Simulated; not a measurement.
Nudged elastic band run: H$_{2}$OSb, charge -1

Input file:

```yaml
crystal:
  periodic: [false, false, false]
  atoms:
    - { symbol: O, position_ang: [-1.704124, -0.270575, -0.103668] }
    - { symbol: Sb, position_ang: [0.08881, -0.238819, -0.6074] }
    - { symbol: H, position_ang: [0.957728, -0.867948, 0.818879] }
    - { symbol: H, position_ang: [0.657586, 1.377341, -0.10781] }
total_charge: -1
basis:
  gaussian: { orbitals: def2-TZVP }
hamiltonian:
  xc: pbe0
  dispersion: d4
neb:
  order_check: false
  images: 7
  f_tol: 0.03
  max_iterations: 60
  initial_path: linear
  final_atoms:
    - { symbol: O, position_ang: [-1.58056258, -0.43692197, -0.54673287] }
    - { symbol: Sb, position_ang: [-0.24153849, 0.20591977, 0.5771596] }
    - { symbol: H, position_ang: [1.06112197, -1.00714452, 0.44813108] }
    - { symbol: H, position_ang: [0.7609791, 1.23814572, -0.47855682] }
```

Run as:

```bash
$ dft run input.yaml --threads 1 --pin off --max-ram 2048MiB --backend cpu --events-out ev --progress --plain --runs-dir out
```

Output, in part (warnings, iteration lines, the closing report on the highest movable image, with atoms numbered from 0):

```
NEB end point (image 0): max|allowed force component| = 5.625e-3 eV/Å (the criterion of neb.relax_end_points is 1.000e-2)
NEB end point (image 8): max|allowed force component| = 5.174e-3 eV/Å (the criterion of neb.relax_end_points is 1.000e-2)
NEB iter   1: max|band force component| = 1.284e1 eV/Å  barrier→ = 3.8920 eV  barrier← = 3.8920 eV  Δτ_max = 0.1709 Å  (238 SCF iters)
NEB iter   2: max|band force component| = 2.718e0 eV/Å  barrier→ = 2.3493 eV  barrier← = 2.3493 eV  Δτ_max = 0.0408 Å  (266 SCF iters)
NEB iter   3: max|band force component| = 1.276e0 eV/Å  barrier→ = 2.2728 eV  barrier← = 2.2728 eV  Δτ_max = 0.0180 Å  (237 SCF iters)
NEB iter   4: max|band force component| = 2.062e-1 eV/Å  barrier→ = 2.2492 eV  barrier← = 2.2492 eV  CI = image 4  Δτ_max = 0.0040 Å  (239 SCF iters)
NEB iter   5: max|band force component| = 2.351e-2 eV/Å  barrier→ = 2.2483 eV  barrier← = 2.2483 eV  CI = image 4  Δτ_max = 0.0000 Å  (605 SCF iters)
Total energy: -8613.71873058 eV, -316.5483247605 hartree
Atom 0 at    -1.789164    -0.435375    -0.475411 Å, force    -0.023513    -0.005721    -0.006248 eV/Å
Atom 1 at    -0.015071    -0.003670    -0.004010 Å, force     0.018595     0.004525     0.004940 eV/Å
Atom 2 at     1.069676    -1.033968     0.757051 Å, force     0.003218    -0.005082     0.002998 eV/Å
Atom 3 at     0.734560     1.473012    -0.277630 Å, force     0.001700     0.006278    -0.001691 eV/Å
Dipole moment:     0.648474     0.157802     0.172316 e Å
```

The run converged. The order of the stationary point at the top wasn't checked. Limits of this set-up: an anion without diffuse functions, the dipole of an ion depends on the origin.

Final band (atoms are numbered from 1 in the order of the input):

```
image  path coordinate (Å)  energy (eV)  height of Sb2 over the plane of its neighbours (Å)
    0                 0.00         0.00                                               -0.87
    1                 0.22         0.15                                               -0.72
    2                 0.43         0.70                                               -0.49
    3                 0.65         1.64                                               -0.25
    4                 0.87         2.25                                                0.00
    5                 1.08         1.64                                                0.25
    6                 1.30         0.70                                                0.49
    7                 1.51         0.15                                                0.72
    8                 1.73         0.00                                                0.87
```

Time of the run: 89 s on 1 CPU thread of a shared host.
